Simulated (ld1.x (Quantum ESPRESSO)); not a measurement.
# Building the TM potential for neptunium (Np) (LDA (PZ), scalar-relativistic).

Np, norm-conserving Troullier–Martins (Kleinman–Bylander form), made with ld1.x (Quantum ESPRESSO) 7.5 (LDA (PZ), scalar-relativistic). Core [Xe] 4f14 5d10, reference 5f4 6s2 6p6 6d1 7s1 7p0 (charge +1). Waves: 6s (bound): rc 2.45 bohr; 6p (bound): rc 1.85 bohr; 5f (bound): rc 1.85 bohr; 6d (bound): rc 3.65 bohr. Local part: the d channel. Core correction: Bessel-smoothed model core, default radius (core density twice the valence density).

Occupied shells without a wave of their own: 7s. They enter only through the test configuration that unscreens the potential, and ld1.x also counts them in the model core charge.

All-electron outer shells of the reference configuration (LDA (PZ), scalar-relativistic, ld1.x):

| shell | level (eV) | outermost node (bohr) | outermost maximum (bohr) |
| --- | --- | --- | --- |
| 5p | -223.54 | 0.40 | 0.69 |
| 5d | -110.91 | 0.42 | 0.78 |
| 6s | -56.43 | 0.76 | 1.31 |
| 6p | -30.36 | 0.87 | 1.58 |
| 5f | -10.63 | 0.43 | 1.02 |
| 7s | -9.73 | 1.70 | 3.25 |
| 6d | -8.13 | 1.05 | 2.32 |
| 7p | -5.53 | 2.14 | 4.34 |

(1) Estimate the cutoffs (Ry, on a coarse ladder) from which the occupation-weighted sum of valence levels, in a spherical-Bessel basis at the reference potential, stays within 10 and 1 mRy of its value at 400 Ry.

(2) What does a ghost test show?

(3) Which valence shell sets the plane-wave cutoff?

## Answers

(1) 90 Ry and 100 Ry.

(2) No extra level below or beside the all-electron valence levels (s, p, f, d tested).

(3) 5f: its level needs 90 Ry to come within 1 mRy, against 50 Ry for 6p.

Its largest configuration-test error is -2865 meV (5f4 6s2 6p6 6d0 7s0 7p0), which is poor. 2 of 9 tests not solved or not reliable. Not counted: 5f4 6s2 6p6 6d1 7s2 7p0 (solver errors, printed error -1684 eV); 5f4 6s2 6p6 6d1 7s2 7p0 (spin-polarised) (solver errors, printed error -1552 eV).

ld1.x takes every shell without a wave as core, so the model core holds the 7s electrons as well and exchange and correlation see them twice. This cancels in the reference configuration, but the file is broken for other ones, and its errors say nothing about a proper core correction.

Time and hardware: the calculation behind this took 4 s on one thread (processor not recorded).
